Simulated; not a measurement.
Isolated molecules relaxed with PBE0-D4/def2-TZVP; ΔE leaves out vibrations. CCSD(T)/CBS adds triple-zeta CCSD(T) − MP2 to the extrapolated MP2 energy (def2 sets, frozen cores). This one scheme is used for every species. DFT in def2-TZVPP. One conformer a species, not always the lowest.

Reaction (formal exchange of groups at the Si–N bond): `C[Si](C)(C)N` + `[F][Al]([F])[SH]` → `C[Si](C)(C)[Al]([F])[F]` + `NS`

`C[Si](C)(C)N`:

```xyz
16

C     0.300   -1.777    0.160
Si    0.122    0.087    0.021
C    -1.098    0.671    1.312
C    -0.456    0.506   -1.707
N     1.593    0.957    0.288
H    -0.654   -2.284   -0.016
H     1.019   -2.160   -0.570
H     0.651   -2.066    1.154
H    -2.061    0.166    1.199
H    -1.266    1.747    1.233
H    -0.736    0.460    2.323
H    -0.621    1.581   -1.814
H    -1.390   -0.009   -1.945
H     0.283    0.204   -2.456
H     1.983    1.006    1.216
H     2.331    0.912   -0.397
```

`[F][Al]([F])[SH]`:

Z-matrix (Å, degrees):
```
Al
F 1 1.638
S 1 2.153 2 121.0
F 1 1.635 2 119.3 3 -180.0
H 3 1.346 1 91.6 2 0.1
```

`C[Si](C)(C)[Al]([F])[F]`:

```xyz
16

C    -0.292   -1.160    1.455
Si   -0.011   -0.023   -0.016
C     0.573   -1.023   -1.494
C    -1.621    0.854   -0.433
Al    1.678    1.652    0.579
F     1.464    2.677    1.855
F     3.093    1.844   -0.249
H     0.612   -1.715    1.717
H    -0.612   -0.600    2.337
H    -1.074   -1.888    1.217
H     0.745   -0.386   -2.365
H    -0.181   -1.769   -1.765
H     1.506   -1.549   -1.278
H    -1.512    1.509   -1.301
H    -2.396    0.117   -0.665
H    -1.974    1.460    0.405
```

`NS`:

```xyz
5

N     0.533   -0.081   -0.210
S    -0.923    0.159    0.639
H     1.171    0.688   -0.060
H     0.968   -0.952    0.055
H    -1.748    0.186   -0.425
```

CCSD(T)/CBS gives +2.77 eV.

Question: Another level gave +2.77 eV. Which?
A. BHLYP/def2-TZVPP
B. PBE0/def2-TZVPP
C. CAM-B3LYP/def2-TZVPP
D. revPBE-D4/def2-TZVPP

Answer: A. BHLYP 2.77, PBE0 2.56, revPBE-D4 2.45, CAM-B3LYP 2.69 eV.

Largest T1 diagnostic among the species: 0.012.

At CCSD(T), def2-SVP lies −0.09 eV from the extrapolated value and def2-TZVPP −0.01 eV. Leaving LDA and LC-ωPBE aside and taking each functional with its dispersion term where it has one, the values, not all of them listed here, spread over 0.36 eV, from PBE-D4 to r2SCAN0-D4. LDA lies +0.08 eV from PBE without D4. From BLYP to BHLYP (50 % exact exchange), in def2-TZVPP and without D4, ΔE moves by +0.27 eV.

CCSD(T)/CBS has its own doubt, a few kJ/mol and more with outer-core shells, so smaller differences from it don't rank the levels.

Wall-clock times of runs on species here (5 to 16 atoms): revPBE-D4/def2-TZVPP single point (4 runs), 0.55 to 1.9 s each on 2 to 8 threads, plus one NVIDIA H100 GPU for one of the runs; LC-wPBE/def2-TZVPP single point (3 runs), 0.75 to 2.5 s each on 2 to 8 threads, plus one NVIDIA H100 GPU for one of the runs; CCSD(T)/def2-SVP single point (4 runs), 0.45 to 6 s each on 2 to 8 threads, plus one NVIDIA H100 GPU for one of the runs; PBE0-D4/def2-TZVP vibrational analysis (4 runs), 9 s to 2.5 min each on 2 to 8 threads, plus one NVIDIA H100 GPU for one of the runs. They ran on AMD EPYC 7R13 or Arm Neoverse V2 (where recorded). Some hosts and some GPUs were shared with other jobs. The program was a development build.
